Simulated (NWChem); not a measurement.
System: BAsH3F3; SMILES of its parts B(F)(F)F.[AsH3]

```xyz
8

B      0.0016     1.6567     0.0552
F      1.1758     1.6458     0.6464
F     -1.0954     1.6127     0.7782
F     -0.0766     1.8660    -1.2404
As     0.0164    -1.4029    -0.3177
H      1.0985    -2.1338    -1.0947
H     -1.1161    -2.1442    -1.0083
H      0.0667    -2.3714     0.8522
```
Atoms are numbered in this order, from 1.

Level: PBE0/def2-SVP (NWChem), optimised geometry, unscaled harmonic frequencies. 

Q: List the harmonic frequencies with IR intensities, and the thermochemistry.

A: 
```tsv
frequency (cm⁻¹)	IR intensity (km/mol)
22	0.0
52	0.8
53	0.8
54	2.4
159	0.2
160	0.2
480	8.0
480	8.0
611	334.7
879	12.8
929	15.8
1021	8.0
1021	8.0
1484	341.6
1484	341.7
2245	62.2
2265	79.1
2265	79.1
```

```yaml
zero_point_energy: 22.4 kcal/mol
thermal correction to the enthalpy at 298.15 K (with zero-point energy): 28.2 kcal/mol
heat capacity Cv: 23.1 cal/(mol K)
entropy at 298.15 K and 1 atm (symmetry number 3): 94.8 cal/(mol K)
dipole_moment: 1.48 D
```

Rigid rotor and harmonic oscillator; modes under 100 cm⁻¹ make the entropy uncertain.
